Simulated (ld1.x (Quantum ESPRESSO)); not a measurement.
**Reading a pseudo-wave (Po)**

Columns: radius, all-electron u(r) and pseudo u(r) of the 6s shell (level -16.91 eV) of polonium in the configuration [Xe] 4f14 5d10 6s2 6p4; PBE, scalar-relativistic, PAW scheme, ld1.x (Quantum ESPRESSO) 7.5.

```json
{"r (bohr)": "0.110", "all-electron": "0.1824", "pseudo": "-0.1013"}
{"r (bohr)": "0.220", "all-electron": "-0.1431", "pseudo": "-0.2009"}
{"r (bohr)": "0.330", "all-electron": "-0.2423", "pseudo": "-0.2972"}
{"r (bohr)": "0.440", "all-electron": "0.0669", "pseudo": "-0.3888"}
{"r (bohr)": "0.550", "all-electron": "0.3415", "pseudo": "-0.4743"}
{"r (bohr)": "0.660", "all-electron": "0.4220", "pseudo": "-0.5525"}
{"r (bohr)": "0.770", "all-electron": "0.3338", "pseudo": "-0.6224"}
{"r (bohr)": "0.880", "all-electron": "0.1497", "pseudo": "-0.6835"}
{"r (bohr)": "0.990", "all-electron": "-0.0672", "pseudo": "-0.7352"}
{"r (bohr)": "1.100", "all-electron": "-0.2756", "pseudo": "-0.7773"}
{"r (bohr)": "1.210", "all-electron": "-0.4541", "pseudo": "-0.8097"}
{"r (bohr)": "1.320", "all-electron": "-0.5947", "pseudo": "-0.8327"}
{"r (bohr)": "1.430", "all-electron": "-0.6970", "pseudo": "-0.8466"}
{"r (bohr)": "1.540", "all-electron": "-0.7647", "pseudo": "-0.8518"}
{"r (bohr)": "1.650", "all-electron": "-0.8029", "pseudo": "-0.8488"}
{"r (bohr)": "1.760", "all-electron": "-0.8174", "pseudo": "-0.8383"}
{"r (bohr)": "1.870", "all-electron": "-0.8133", "pseudo": "-0.8208"}
{"r (bohr)": "1.980", "all-electron": "-0.7951", "pseudo": "-0.7967"}
{"r (bohr)": "2.090", "all-electron": "-0.7665", "pseudo": "-0.7666"}
{"r (bohr)": "2.200", "all-electron": "-0.7308", "pseudo": "-0.7308"}
{"r (bohr)": "2.310", "all-electron": "-0.6905", "pseudo": "-0.6905"}
{"r (bohr)": "2.420", "all-electron": "-0.6474", "pseudo": "-0.6474"}
{"r (bohr)": "2.530", "all-electron": "-0.6032", "pseudo": "-0.6032"}
{"r (bohr)": "2.640", "all-electron": "-0.5590", "pseudo": "-0.5590"}
{"r (bohr)": "2.750", "all-electron": "-0.5156", "pseudo": "-0.5156"}
{"r (bohr)": "2.860", "all-electron": "-0.4737", "pseudo": "-0.4737"}
```

(1) How many radial nodes do the two functions have?

(2) At about which radius was the pseudo-wave matched?

(3) Where does each function peak?

(4) Is the pseudo-wave norm-conserving?

## Answers

(1) The all-electron 6s function has n − l − 1 = 5 (the table is too coarse to show those close to the nucleus); the pseudo-wave has 0, since the states of the same l below it are removed with the core.

(2) 2.15 bohr, where the columns begin to agree (steps of 0.11 bohr).

(3) Outermost all-electron maximum near 1.76 bohr, pseudo maximum near 1.54 bohr (to the table’s step).

(4) No, it belongs to a PAW set: the norm inside the radius is not constrained, and the difference is carried by the augmentation charge.

The calculation behind this took 2.4 s (wall time) on one thread (processor not recorded).
